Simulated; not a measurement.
C3H3N2, SMILES [N]1C=CC=N1 (connectivity only; charge and spin as stated), charge -1, multiplicity 1.

Coordinates come from a r2SCAN-D4/def2-SVPD optimisation. The spin state was assumed, not searched. The isomer is the one that the SMILES or the coordinates give; other isomers of the formula were not compared.

Two levels are set side by side: PBE/def2-SVPD and PBE0/def2-SVPD. Energy differences of separate SCF runs at the same geometry; the states with an electron removed or added have multiplicity 2. Differences are taken from unrounded values. The triplet anion lies above the neutral radical plus a free electron, so it is not a bound state: only the finite basis holds its electron, and the singlet–triplet gap depends on that basis.

```tsv
quantity	PBE0	PBE	PBE minus PBE0
vertical ionisation energy (eV)	3.18	3.06	-0.12
vertical singlet–triplet gap (eV)	5.00	4.89	-0.11
```
